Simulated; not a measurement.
# Abstraction of Cl: SnCl4 + C3H5 → SnCl3 + C3H5Cl

Species: SnCl4 (tin tetrachloride) `[Cl][Sn]([Cl])([Cl])[Cl]`, singlet; C3H5 `C=[C]C`, doublet; SnCl3 `[Cl][Sn]([Cl])[Cl]`, doublet; C3H5Cl (2-chloropropene) `C=C(C)Cl`, singlet. A radical takes Cl: the energy is the difference in strength between the Sn–Cl bond broken and the C–Cl bond made.

Shapes, held fixed at every level: PBE0-D4/def2-TZVP. Programs: an electronic-structure code. Electronic energies: no zero-point or thermal term.

```tsv
level	kind	ΔE (kJ/mol)	core time (sum over the molecules)
HF/def2-SVP	Hartree–Fock	+3.8	–
PBE-D4/def2-TZVPP	GGA	-70.5	30 s
r2SCAN-D4/def2-TZVPP	meta-GGA	-47.6	61 s
B3LYP-D4/def2-TZVPP	global hybrid	-59.3	56 s
PBE0-D4/def2-TZVPP	global hybrid	-54.7	44 s
wB97X-V/def2-TZVPP	range-separated hybrid	-46.3	95 s
B2PLYP/def2-TZVPP	double hybrid	-55.0	69 s
```

B2PLYP/def2-TZVPP gives ΔE = -55.0 kJ/mol; the levels span -70.5 to +3.8. They disagree on the sign: 1 of 7 are positive. The median of the levels is -54.7. No measured value is set beside it here. Spin contamination: C3H5 (⟨S²⟩ up to 0.91). Open shells run unrestricted. For atoms past krypton def2 sets carry core potentials with scalar relativity. Outer-core shells of Sn are correlated, in sets that cover them unevenly. Core time is wall time times threads, on shared x86 and Arm servers, and rough.

Cost: 31 timed runs behind this (inputs of 4 to 9 atoms) took 1.2 to 58 s of wall time each (median 3.6 s), on 2 to 4 threads of Arm Neoverse V1 or Arm Neoverse V2 (where recorded). Of these: PBE-D4/def2-TZVPP single point (4 runs), 1.3 to 2.4 s each; PBE0-D4/def2-TZVP vibrational analysis (3 runs), 42 to 58 s each. Each time covers all that its run computed. Some hosts were shared, so the times are rough. The program was a development build.
